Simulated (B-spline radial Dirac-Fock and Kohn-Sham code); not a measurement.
# Photoemission from Fm²⁺ at 4570 eV, detector at θ = 54.7°, φ = 0°

System: Fm²⁺, [Rn] 5f12. Calculated with a radial finite-basis atomic code, using Dirac-Hartree-Slater photoionisation with a Latter tail; cross sections with all multipoles, angular parameters from the dipole term and its interference with E2. Thresholds are orbital energies of the model. For linearly polarised light dσ/dΩ = σ/(4π) [1 + β P₂(cos θ) + (δ + γ cos²θ) sin θ cos φ], with θ from the polarisation vector and φ the angle between the beam and the projection of the electron momentum on the plane normal to the polarisation. The dipole factor is 1 + βP₂ and the non-dipole term is the rest of the bracket. Open shells are filled statistically over j.

The run's input, task.json:

```json
{"items": [{
  "Z": 100,
  "q": 2,
  "cfg": [[1, 0, 2], [2, 0, 2], [2, 1, 6], [3, 0, 2], [3, 1, 6], [3, 2, 10], [4, 0, 2], [4, 1, 6], [4, 2, 10], [4, 3, 14], [5, 0, 2], [5, 1, 6], [5, 2, 10], [5, 3, 12], [6, 0, 2], [6, 1, 6]],
  "A": 257,
  "rrms": 5.8852,
  "do": "xps",
  "hv": [51.6, 51.7, 59.1, 60, 61.8, 80.6, 150, 230.0, 246.0, 300, 376.0, 541.0, 600, 770.0, 1000, 2130.0, 2440.0, 3170.0, 3900.0, 4000, 4570.0, 4770.0, 5130.0, 5390.0, 5414.7, 5850.0, 5950.0, 8790.0, 9060.0, 12000]
}]}
```

Command: `python xray2_run.py task.json out`

```
subshell  threshold (eV)  σ (kb)     β      γ       δ  dipole factor  non-dipole term  dσ/dΩ (kb/sr)
   3d5/2          4507.3     209  0.41  -0.03   0.026          1.000           +0.014           16.9
      4s          1941.7    6.42  1.57   0.87  -0.003          1.001           +0.235          0.632
   4p1/2          1755.1    7.94  1.56   0.44  -0.014          1.001           +0.109          0.701
   4p3/2          1374.9    22.5  1.51   0.07  -0.002          1.001           +0.017           1.82
   4d3/2          1077.1    26.1  1.30  -0.01   0.039          1.001           +0.028           2.14
   4d5/2          1009.2    35.5  1.37   0.07   0.033          1.001           +0.045           2.95
   4f5/2           615.3    15.6  1.08   0.66   0.163          1.001           +0.314           1.63
   4f7/2           596.3    19.0  1.05   0.70   0.164          1.001           +0.325           2.01
      5s           461.6    2.06  1.62   0.58  -0.005          1.001           +0.154          0.189
   5p1/2           383.6    2.39  1.69   0.19  -0.019          1.001           +0.037          0.197
   5p3/2           284.4    5.98  1.61  -0.01  -0.002          1.001           -0.004          0.475
   5d3/2           169.1    5.51  1.41   0.07   0.041          1.001           +0.054          0.462
   5d5/2           154.3    7.33  1.42   0.16   0.034          1.001           +0.072          0.626
   5f5/2           27.36    1.56  1.09   0.71   0.154          1.001           +0.320          0.164
   5f7/2           25.19    1.85  1.06   0.75   0.155          1.001           +0.331          0.196
      6s           80.15   0.430  1.64   0.52  -0.006          1.001           +0.137         0.0389
   6p1/2           56.53   0.417  1.71   0.15  -0.019          1.002           +0.026         0.0341
   6p3/2           40.88   0.876  1.63  -0.02  -0.001          1.001           -0.006         0.0694
```
